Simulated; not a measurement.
K III, configuration [Ne] 3s2 3p4 4p1 (not the ground configuration).

Method: Dirac Kohn-Sham, LDA (Slater exchange, Perdew-Zunger correlation), spin-unpolarised, spherical densities, finite nucleus; open shells fill j = l - 1/2 first; Fermi nuclear charge, rms radius 3.4349 fm; computed with a radial shooting solver on a logarithmic mesh with Libxc functionals.

Energy parts (eV):
| part | energy |
|---|---|
| total | -16274.917 |
| kinetic | 16379.463 |
| electron-nucleus | -38286.561 |
| Hartree | 6469.068 |
| exchange-correlation | -836.887 |

Orbitals (lengths in bohr, moments of r in powers of bohr; r(max) is where P^2 peaks):
orbital  occ.  eigenvalue (eV)   r(max)      <r^4>
1s1/2       2        -3546.208  0.05314  0.0002030
2s1/2       2        -385.9858   0.3188    0.05702
2p1/2       2        -315.8592   0.2609    0.04786
2p3/2       4        -312.9642   0.2629    0.04903
3s1/2       2         -63.9887    1.052      4.466
3p1/2       2         -46.8750    1.101      6.592
3p3/2       2         -46.5457    1.107      6.719
3d3/2       0         -21.7861    1.212      21.44
3d5/2       0         -21.7630    1.214      21.53
4s1/2       0         -17.2442    2.893      188.9
4p1/2       1         -13.3677    3.315      325.1
4p3/2       0         -13.3176    3.327      329.2
5p1/2       0          -5.8452    7.022       4567
5p3/2       0          -5.8270    7.041       4616
4f5/2       0          -5.1953    5.043       2155
4f7/2       0          -5.1952    5.043       2155

The highest occupied level is 4p1/2 at -13.368 eV. The configuration is held as typed, so some empty levels lie below it. Summed over all electrons, <r^2> = 27.46 bohr^2, which gives a Langevin (diamagnetic) susceptibility term of -21.8 x 10^-6 cm^3/mol. The electron density at the nucleus is 5159 e/bohr^3.

The calculation behind this needed 0.1 s of wall time on one thread (processor not recorded).
